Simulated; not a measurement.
Values are calculated unless marked as measured or tabulated.
The argon ion Ar4+, 14 electrons, occupied as [Ne] 3s2 3p2. Code: a radial shooting solver on a logarithmic mesh with Libxc functionals. Model: scalar-relativistic Kohn-Sham, BLYP, spin-polarised, spherical densities, point nucleus; open shells are filled with parallel spins first.

Normalised radial functions P(r) = r R(r), r in bohr:

| r | 3p down |
|---|---|
| 0.005097 | 0.0018 |
| 0.006428 | 0.0028 |
| 0.008171 | 0.0044 |
| 0.01039 | 0.0069 |
| 0.01321 | 0.0109 |
| 0.01679 | 0.0169 |
| 0.02134 | 0.0262 |
| 0.02691 | 0.0395 |
| 0.03421 | 0.0597 |
| 0.04349 | 0.0886 |
| 0.05529 | 0.1289 |
| 0.07029 | 0.1825 |
| 0.08936 | 0.2497 |
| 0.1136 | 0.3271 |
| 0.1433 | 0.4026 |
| 0.1821 | 0.4641 |
| 0.2315 | 0.4823 |
| 0.2943 | 0.4258 |
| 0.3741 | 0.2691 |
| 0.4756 | 0.0082 |
| 0.5998 | -0.3128 |
| 0.7625 | -0.6441 |
| 0.9694 | -0.8773 |
| 1.232 | -0.9309 |
| 1.567 | -0.7896 |
| 1.991 | -0.5301 |
| 2.511 | -0.2803 |
| 3.193 | -0.1050 |
| 4.059 | -0.0258 |
| 5.16 | -0.0038 |

3p down (empty): eigenvalue -63.467 eV, 1 radial node at r = 0.479 bohr, <r> = 1.34 bohr, 90 % of the charge inside 2.04 bohr.

Cost: the calculation behind this took 0.13 s of wall time on one thread (processor not recorded).
